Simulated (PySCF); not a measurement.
Isomers of C6H8F4, mass 156.056 u with the commonest isotopes. Level of theory: PySCF 2.14.0, PBE0-D3(BJ)/def2-SVP geometry optimisation, gas phase. One conformer each, none proved a minimum here; rigid rotors.

Question: Order these by rotational constant B, smallest first.
A. `[F:1][CH2:2][C@@H:3]1[CH2:4][CH2:5][C@H:6]1[C:7]([F:8])([F:9])[F:10]` with F1–C2–C3–C4 51°, C2–C3–C4–C5 -139°, C3–C4–C5–C6 18°, C4–C5–C6–C7 -139°, C2–C3–C6–C5 140°
B. `[C@]1(C)(C[C@H](C(F)(F)F)C1)F`
C. `[F:1][CH2:2]/[CH:3]=[CH:4]/[CH2:5][CH2:6][C:7]([F:8])([F:9])[F:10]` with F1–C2–C3–C4 1°, C3–C4–C5–C6 119°, C4–C5–C6–C7 179°
D. `[F:1][CH:2]([F:3])[C@H:4]1[C@H:5]([F:6])[CH2:7][CH2:8][C@@H:9]1[F:10]` with F1–C2–C4–C5 179°, C2–C4–C5–F6 -100°, C4–C5–C7–C8 -35°, C5–C7–C8–C9 44°, C7–C8–C9–F10 81°
E. `[F:1][CH2:2][C@@H:3]1[CH2:4][CH2:5][C@@H:6]1[C:7]([F:8])([F:9])[F:10]` with F1–C2–C3–C4 -67°, C2–C3–C4–C5 -141°, C3–C4–C5–C6 16°, C4–C5–C6–C7 102°, C2–C3–C6–C5 140°
F. `[CH3:1]/[CH:2]=[C:3](/[CH2:4][F:5])[CH2:6][C:7]([F:8])([F:9])[F:10]` with C2–C3–C4–F5 128°, C2–C3–C6–C7 90°

Answer: C (412.9 MHz), B (819.5 MHz), A (940.0 MHz), E (991.5 MHz), F (1056 MHz), D (1123 MHz).

Question: Order these by rotational constant C, smallest first.
A. `[F:1][CH2:2][C@@H:3]1[CH2:4][CH2:5][C@H:6]1[C:7]([F:8])([F:9])[F:10]` with F1–C2–C3–C4 51°, C2–C3–C4–C5 -139°, C3–C4–C5–C6 18°, C4–C5–C6–C7 -139°, C2–C3–C6–C5 140°
B. `[CH3:1]/[CH:2]=[C:3](/[CH2:4][F:5])[CH2:6][C:7]([F:8])([F:9])[F:10]` with C2–C3–C4–F5 128°, C2–C3–C6–C7 90°
C. `[F:1][CH:2]([F:3])[C@H:4]1[C@H:5]([F:6])[CH2:7][CH2:8][C@@H:9]1[F:10]` with F1–C2–C4–C5 179°, C2–C4–C5–F6 -100°, C4–C5–C7–C8 -35°, C5–C7–C8–C9 44°, C7–C8–C9–F10 81°
D. `[F:1][CH2:2]/[CH:3]=[CH:4]/[CH2:5][CH2:6][C:7]([F:8])([F:9])[F:10]` with F1–C2–C3–C4 1°, C3–C4–C5–C6 119°, C4–C5–C6–C7 179°

Answer: D (405.1 MHz), B (726.9 MHz), A (794.5 MHz), C (894.3 MHz).

Question: Order these by out-of-plane moment Σ m c² = (Ia + Ib − Ic)/2, largest first.
A. `[CH3:1]/[CH:2]=[C:3](/[CH2:4][F:5])[CH2:6][C:7]([F:8])([F:9])[F:10]` with C2–C3–C4–F5 128°, C2–C3–C6–C7 90°
B. `[F:1][CH2:2][C@@H:3]1[CH2:4][CH2:5][C@@H:6]1[C:7]([F:8])([F:9])[F:10]` with F1–C2–C3–C4 -67°, C2–C3–C4–C5 -141°, C3–C4–C5–C6 16°, C4–C5–C6–C7 102°, C2–C3–C6–C5 140°
C. `[F:1][CH2:2][C@@H:3]1[CH2:4][CH2:5][C@H:6]1[C:7]([F:8])([F:9])[F:10]` with F1–C2–C3–C4 51°, C2–C3–C4–C5 -139°, C3–C4–C5–C6 18°, C4–C5–C6–C7 -139°, C2–C3–C6–C5 140°
D. `C[C@]1(F)C[C@H](C(F)(F)F)C1`
E. `[F:1][CH:2]([F:3])[C@H:4]1[C@H:5]([F:6])[CH2:7][CH2:8][C@@H:9]1[F:10]` with F1–C2–C4–C5 179°, C2–C4–C5–F6 -100°, C4–C5–C7–C8 -35°, C5–C7–C8–C9 44°, C7–C8–C9–F10 81°
F. `[F:1][CH2:2]/[CH:3]=[CH:4]/[CH2:5][CH2:6][C:7]([F:8])([F:9])[F:10]` with F1–C2–C3–C4 1°, C3–C4–C5–C6 119°, C4–C5–C6–C7 179°

Answer: E (103.69 u·Å²), D (86.21 u·Å²), C (75.54 u·Å²), A (61.32 u·Å²), B (60.61 u·Å²), F (58.31 u·Å²).

```csv
SMILES,point group,Ia (u·Å²),Ib (u·Å²),Ic (u·Å²),κ,μa (D),μb (D),μc (D)
FC[C@@H]1CC[C@H]1C(F)(F)F,C1,249.60,537.62,636.13,-0.76,1.35,1.06,1.04
C/C=C(/CF)CC(F)(F)F,C1,339.33,478.55,695.24,-0.14,1.21,1.96,0.10
FC/C=C/CCC(F)(F)F,C1,140.37,1223.88,1247.63,-1.00,1.85,1.08,0.55
C[C@]1(F)C[C@H](C(F)(F)F)C1,Cs,189.10,616.68,633.36,-0.98,0.49,0.25,0.00
FC[C@@H]1CC[C@@H]1C(F)(F)F,C1,244.29,509.73,632.81,-0.70,0.27,1.48,1.18
FC(F)[C@H]1[C@H](F)CC[C@@H]1F,C1,322.49,449.98,565.09,-0.32,0.49,0.59,1.41
```

Run times: 6 timed runs behind this (PBE0-D3(BJ)/def2-SVP geometry optimisation; inputs of 18 atoms) took 2.3 to 5.6 min of wall time each (median 5.2 min), on one thread of Arm Neoverse N1 or Intel Xeon 6975P-C. The hosts were shared with other jobs, which can slow a run.
